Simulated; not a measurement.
A set of 12 reactions (group exchange), with CCSD(T)/CBS values in kJ/mol:

| reaction | ΔE |
| --- | --- |
| `CC(C)CF` + CH₃SH → `CC(C)CCS` + H–F | -47.7 |
| `[NH2][GeH2][CH2]F` + `[NH2][GeH2][S]CF` → `[NH2][GeH2][S][GeH2][NH2]` + `FCCF` | -116.7 |
| `[SiH3]O[SiH2]BS` + `CSS` → `SBS` + `CS[SiH2]O[SiH3]` | -179.6 |
| `[F][In]([F])[SeH]` + `[AlH2][CH2]Cl` → `Cl[CH2][AlH][SeH]` + `[F][InH][F]` | -35.7 |
| `[CH3][Al]([NH2])[SiH2]F` + `C=O` → `[CH3][Al]([NH2])[CH]=O` + `F[SiH3]` | 8.5 |
| `BOBF` + `CC(C)(C)O` → `BC(C)(C)O` + `COBF` | 175.6 |
| `F[SiH]1[SiH2][SiH2]1` + CH₄ → `C[SiH]1[SiH2][SiH2]1` + H–F | 112.3 |
| `C=C(Cl)[SeH]` + `CBOC` → `COB(C)[SeH]` + `C=CCl` | -115.4 |
| `OCCO` + `CC` → `CCCCO` + H₂O | -44.5 |
| `[SiH3][SiH2][GeH3]` + `C#CC` → `CC#[C][GeH3]` + `[SiH3][SiH3]` | 4.7 |
| `CC[Se][SiH2]C` + BH₃ → `B[Se]CC` + `C[SiH3]` | -42.6 |
| `C[N](C)[Ti]1234([NH2])([NH2])[C@@H]5[C@H]1[C@H]2[C@@]3(C)[C@@H]54` + CH₄ → `C[N](C)[Ti]1234([CH3])([NH2])[C@@H]5[C@H]1[C@H]2[C@@]3(C)[C@@H]54` + NH₃ | 100.2 |

Computed with an electronic-structure code on PBE0-D4/def2-TZVP structures; ΔE is electronic, products minus reactants. CCSD(T)/CBS adds triple-zeta CCSD(T) − MP2 to the extrapolated MP2 energy (def2 sets, frozen cores). This one scheme is used for every species. Functionals use def2-TZVPP. B3LYP here is the variant with VWN-RPA as its local correlation; programs differ in this. Elements past krypton have def2 core potentials. For Ge, In, Se, Ti outer-core shells are correlated without core-valence functions, which leaves a few kJ/mol of doubt a bond. Scalar relativity is left out up to krypton. One conformer a species, not always the lowest. Close contacts that the SMILES don't draw, and that count in the energies: O···B 1.66 Å in `BC(C)(C)O`.

Give the mean, mean absolute and largest difference (level minus CCSD(T)/CBS, kJ/mol) for: PBE-D4, B3LYP-D4, ωB97X-V, ωB97M-V, B2PLYP, PBE, r2SCAN, PBE0, HF/def2-TZVPP, SCS-MP2/def2-TZVPP, HF/def2-QZVPP, MP2/def2-QZVPP, SCS-MP2/def2-QZVPP, HF/CBS(def2). (Estimate.)

Computed: 
| level | mean | mean absolute | largest |
| --- | --- | --- | --- |
| PBE-D4 | 2.1 | 10.2 | -30.5 |
| B3LYP-D4 | 4.7 | 6.1 | 17.2 |
| ωB97X-V | 2.9 | 5.0 | 17.7 |
| ωB97M-V | 1.1 | 4.5 | 13.4 |
| B2PLYP | 3.8 | 6.8 | 19.1 |
| PBE | 3.7 | 11.8 | -31.5 |
| r2SCAN | 2.3 | 7.1 | 20.1 |
| PBE0 | 2.2 | 7.1 | -17.8 |
| HF/def2-TZVPP | 8.5 | 14.3 | 40.2 |
| SCS-MP2/def2-TZVPP | -0.4 | 4.4 | -13.7 |
| HF/def2-QZVPP | 8.9 | 14.6 | 40.2 |
| MP2/def2-QZVPP | -3.3 | 4.4 | -12.1 |
| SCS-MP2/def2-QZVPP | -0.1 | 4.2 | -10.7 |
| HF/CBS(def2) | 9.0 | 14.7 | 40.1 |

The largest T1 diagnostic in the set is 0.021, for `C[N](C)[Ti]1234([NH2])([NH2])[C@@H]5[C@H]1[C@H]2[C@@]3(C)[C@@H]54` (customary mark 0.02).

CCSD(T)/CBS is a level of theory with its own doubt, and the functionals carry their triple-zeta basis error, so these figures describe this set and don't rank the functionals.

Wall-clock times of runs on species here (2 to 30 atoms): PBE-D4/def2-TZVPP single point (46 runs), 0.2 to 7.5 s each on 2 to 11 threads, plus one NVIDIA H100 GPU for 5 of the runs; B3LYP-D4/def2-TZVPP single point (46 runs), 0.25 to 11 s each on 2 to 11 threads, plus one NVIDIA H100 GPU for 5 of the runs; wB97X-V/def2-TZVPP single point (46 runs), 0.4 to 16 s each on 2 to 11 threads, plus one NVIDIA H100 GPU for 5 of the runs; CCSD(T)/def2-QZVPP single point (12 runs), 0.75 s to 4.8 min each on 2 to 4 threads, plus one NVIDIA H100 GPU for 2 of the runs; PBE0-D4/def2-TZVP relaxation (46 runs), 0.76 s to 3.6 min each on 2 to 11 threads, plus one NVIDIA H100 GPU for 6 of the runs; PBE0-D4/def2-TZVP vibrational analysis (30 runs), 0.8 s to 3.7 min each on 2 to 4 threads. They ran on various AMD EPYC, Arm Neoverse and Intel Xeon processors (where recorded). Some hosts and some GPUs were shared, and the program was a development build.
